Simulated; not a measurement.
Reactions of CH₆F₂OSSi₂, SMILES `CO[SiH2]S[SiH](F)F`.

Computed with an electronic-structure code on PBE0-D4/def2-TZVP structures; ΔE is electronic, products minus reactants. CBS: MP2 limit from def2 TZ/QZ plus the TZ coupled-cluster correction, frozen cores. This one scheme is used for every species, atoms too. DFT in def2-TZVPP. No spin–orbit coupling; open shells (•) take unrestricted orbitals. Spin–orbit coupling would lower the free atoms: a little for C, F, O, S, Si. Bonds to Ge are less sure, by a few kJ/mol each and by 10 to 20 or more in all where they break to atoms, as the def2 sets lack core-valence functions. Scalar relativity is left out up to krypton. Each species was taken in one conformer, which may not be the lowest.

| reaction | ωB97M-V (eV) | CCSD(T)/CBS(def2) (eV) |
| --- | --- | --- |
| `CO[SiH2]S[SiH](F)F` + HCl → `F[SiH](F)S[SiH2]Cl` + CH₃OH | 0.05 | 0.04 |
| `CO[SiH2]S[SiH](F)F` + `O[SiH](O)O` → `CO[SiH2]O[SiH](O)O` + `F[SiH](F)S` | -0.59 | -0.61 |
| `CO[SiH2]S[SiH](F)F` → `F[SiH](F)S` + `CO[SiH]` | 2.55 | 2.63 |
| `CO[SiH2]S[SiH](F)F` → `F[SiH](F)S[SiH3]` + `C=O` | 2.15 | 2.14 |
| `CO[SiH2]S[SiH](F)F` + `[OH][GeH3]` → `CO[SiH2][O][GeH3]` + `F[SiH](F)S` | -0.52 | -0.54 |
| `CO[SiH2]S[SiH](F)F` + acetic acid → `CO[SiH2]OC(C)=O` + `F[SiH](F)S` | -0.25 | -0.27 |
| `CO[SiH2]S[SiH](F)F` + H–F → `F[SiH2]S[SiH](F)F` + CH₃OH | -0.37 | -0.34 |
| `CO[SiH2]S[SiH](F)F` + `O[SiH2]F` → `F[SiH2]O[SiH](F)F` + `CO[SiH2]S` | -0.63 | -0.68 |
| `CO[SiH2]S[SiH](F)F` → C• + 2 F• + 6 H• + O• + S• + 2 Si• | 51.16 | 51.18 |
| `CO[SiH2]S[SiH](F)F` + NH₃ → `CO[SiH2]N` + `F[SiH](F)S` | 0.08 | 0.10 |

Largest T1 diagnostic: 0.015, for `CO[SiH]`.

Wall times of runs on species here (2 to 15 atoms): PBE0-D4/def2-TZVPP single point (21 runs), 0.15 to 8.5 s each on 2 to 4 threads, plus one NVIDIA H100 GPU for 4 of the runs; PBE0-D4/def2-TZVP vibrational analysis (15 runs), 1.2 s to 2.8 min each on 2 to 4 threads, plus one NVIDIA H100 GPU for one of the runs. They ran on various AMD EPYC, Arm Neoverse and Intel Xeon processors (where recorded). Some hosts and some GPUs were shared with other jobs. The program was a development build.
